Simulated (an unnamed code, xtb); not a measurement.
**CH3AlMgO: which of two structures lies lower**

Structure X: a singlet given by its coordinates. Structure Y: `[CH3][Al]1[O][Mg]1`, a singlet. Both are isolated molecules in the gas phase, relaxed with PBE0-D3(BJ)/def2-SVP.

X (Å):

```yaml
atoms:
  - { symbol: C, position_ang: [-1.8371, 2.6253, 0.2700] }
  - { symbol: Al, position_ang: [-2.0937, 1.3051, -1.2004] }
  - { symbol: Mg, position_ang: [-2.4256, 3.8348, -1.3778] }
  - { symbol: O, position_ang: [-2.5654, 2.3361, -2.4953] }
  - { symbol: H, position_ang: [-2.5241, 2.5934, 1.1335] }
  - { symbol: H, position_ang: [-0.8184, 2.7843, 0.6646] }
  - { symbol: H, position_ang: [-1.9343, -0.2725, -1.2636] }
```

Close contacts (Å): C1–Al2 1.99, C1–Mg3 2.13, Al2–Mg3 2.56, Al2–O4 1.72, Mg3–O4 1.87, C1–H5 1.10, C1–H6 1.10, Al2–H7 1.59.

Y (Å):

```xyz
7

C    -1.8152    1.8176    0.5444
Al   -2.2048    2.2888   -1.3075
Mg   -2.9970    2.5411   -3.8010
O    -1.8905    3.4090   -2.5191
H    -2.7370    1.7942    1.1475
H    -1.1264    2.5577    0.9848
H    -1.3474    0.8220    0.6077
```

Quicker runs give these differences E(Y) − E(X): GFN2-xTB −16.0 kcal/mol; HF/STO-3G +69.6 kcal/mol (at GFN2-xTB geometries); r2SCAN-D4/def2-SVP −3.6 kcal/mol (at GFN2-xTB geometries).

**Question.** Which of the two would you expect CCSD(T)/def2-TZVP electronic energies to favour?

**Answer.** Structure Y; the calculation gives E(Y) − E(X) = −4.8 kcal/mol.

Level by level:

```tsv
level	geometry	E(Y) − E(X) (kcal/mol)	departure from the last row (kcal/mol)	job, with rough time for the two
GFN2-xTB	GFN2-xTB	−16.0	−11.2	optimisation
HF/STO-3G	GFN2-xTB	+69.6	+74.4	single point, 0.4 s
r2SCAN-D4/def2-SVP	GFN2-xTB	−3.6	+1.2	single point, 5.4 s
PBE0-D3(BJ)/def2-SVP	PBE0-D3(BJ)/def2-SVP	−5.3	−0.5	optimisation, 92 s
HF/def2-TZVP	PBE0-D3(BJ)/def2-SVP	−2.6	+2.1	part of the CCSD(T) run
MP2/def2-TZVP	PBE0-D3(BJ)/def2-SVP	−1.6	+3.2	part of the CCSD(T) run
CCSD(T)/def2-TZVP	PBE0-D3(BJ)/def2-SVP	−4.8		single point, 1.8 min
```

HF/STO-3G puts the two in the other order. The largest departure from CCSD(T)/def2-TZVP is that of HF/STO-3G, 74.4 kcal/mol.

With harmonic frequencies from PBE0-D3(BJ)/def2-SVP (ideal gas, rigid rotor, one conformer each, 298.15 K, 1 atm): on the last row, ΔE + ΔZPE = −2.4 kcal/mol. A mode under 50 cm⁻¹ makes harmonic enthalpies and free energies unreliable, so none is given.

The correlated steps freeze 8 core orbitals; the last core shell of Mg is correlated, in a basis made for valence electrons. Codes used: unnamed code, xtb 6.7.1; the last row on 1 thread of Arm Neoverse V1 on a shared host.

Wall time of the runs with 7 atoms in the input: unnamed code (10 runs), 0.18 to 82 s each. They ran on one thread of Arm Neoverse V1. The times give a sense of scale. The machines were shared, so the times are rough. The unnamed code was a development build.
